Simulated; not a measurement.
Program: an electronic-structure code. Geometries: PBE0-D4/def2-TZVP. ΔE: electronic, gas phase. CBS: MP2 limit from def2 TZ/QZ plus the TZ coupled-cluster correction, frozen cores. This one scheme is used for every species. DFT in def2-TZVPP. def2 core potentials past Kr. For Y outer-core shells are correlated without core-valence functions, which leaves a few kJ/mol of doubt a bond.

Consider the formal exchange of groups at a Y–F bond: `[F][Y]([F])[F]` + CH₄ → `[CH3][Y]([F])[F]` + H–F.

```json
{"level": "PBE-D4", "ΔE (kJ/mol)": "255.6", "difference from CCSD(T)/CBS": "1.0"}
{"level": "BLYP-D4", "ΔE (kJ/mol)": "266.3", "difference from CCSD(T)/CBS": "11.7"}
{"level": "ωB97X-V", "ΔE (kJ/mol)": "265.4", "difference from CCSD(T)/CBS": "10.8"}
{"level": "PBE", "ΔE (kJ/mol)": "257.5", "difference from CCSD(T)/CBS": "2.9"}
{"level": "BLYP", "ΔE (kJ/mol)": "269.8", "difference from CCSD(T)/CBS": "15.2"}
{"level": "r2SCAN", "ΔE (kJ/mol)": "264.7", "difference from CCSD(T)/CBS": "10.1"}
{"level": "LC-ωPBE", "ΔE (kJ/mol)": "267.9", "difference from CCSD(T)/CBS": "13.3"}
{"level": "RPA@PBE/def2-TZVPP", "ΔE (kJ/mol)": "246.5", "difference from CCSD(T)/CBS": "-8.1"}
{"level": "HF/def2-SVP", "ΔE (kJ/mol)": "289.9", "difference from CCSD(T)/CBS": "35.3"}
{"level": "CCSD(T)/def2-SVP", "ΔE (kJ/mol)": "287.2", "difference from CCSD(T)/CBS": "32.6"}
{"level": "MP2/def2-TZVPP", "ΔE (kJ/mol)": "253.0", "difference from CCSD(T)/CBS": "-1.6"}
{"level": "CCSD/def2-TZVPP", "ΔE (kJ/mol)": "251.4", "difference from CCSD(T)/CBS": "-3.2"}
{"level": "MP2/def2-QZVPP", "ΔE (kJ/mol)": "257.3", "difference from CCSD(T)/CBS": "2.7"}
{"level": "SCS-MP2/def2-QZVPP", "ΔE (kJ/mol)": "261.8", "difference from CCSD(T)/CBS": "7.2"}
{"level": "MP2/CBS(def2)", "ΔE (kJ/mol)": "257.8", "difference from CCSD(T)/CBS": "3.2"}
{"level": "CCSD/CBS(def2)", "ΔE (kJ/mol)": "256.2", "difference from CCSD(T)/CBS": "1.6"}
{"level": "CCSD(T)/CBS", "ΔE (kJ/mol)": "254.6", "difference from CCSD(T)/CBS": "0"}
```

Largest T1 diagnostic among the species: 0.015.

From r2SCAN to r2SCAN0 (25 % exact exchange), in def2-TZVPP and without D4, ΔE moves by −4.4 kJ/mol. Leaving LDA and LC-ωPBE aside and taking each functional with its dispersion term where it has one, the values, not all of them listed here, spread over 16.6 kJ/mol, from HSE06-D4 to CAM-B3LYP-D4. LDA lies −7.8 kJ/mol from PBE without D4.

CCSD(T)/CBS has its own doubt, a few kJ/mol and more with outer-core shells, so smaller differences from it don't rank the levels.

Wall-clock times of runs on species here (2 to 7 atoms): BLYP-D4/def2-TZVPP single point (4 runs), 0.15 to 1.3 s each on 2 to 4 threads; PBE0-D4/def2-TZVPP single point (4 runs), 0.15 to 1.5 s each on 2 to 4 threads; LC-wPBE/def2-TZVPP single point, 1.4 s on 4 threads; wB97X-V/def2-TZVPP single point (4 runs), 0.4 to 6.5 s each on 2 to 4 threads; PBE0-D4/def2-TZVP relaxation (4 runs), 0.76 to 13 s each on 2 to 4 threads; CCSD(T)/def2-TZVPP single point (4 runs), 0.25 to 38 s each on 2 to 4 threads. The processor wasn't recorded. The program was a development build.
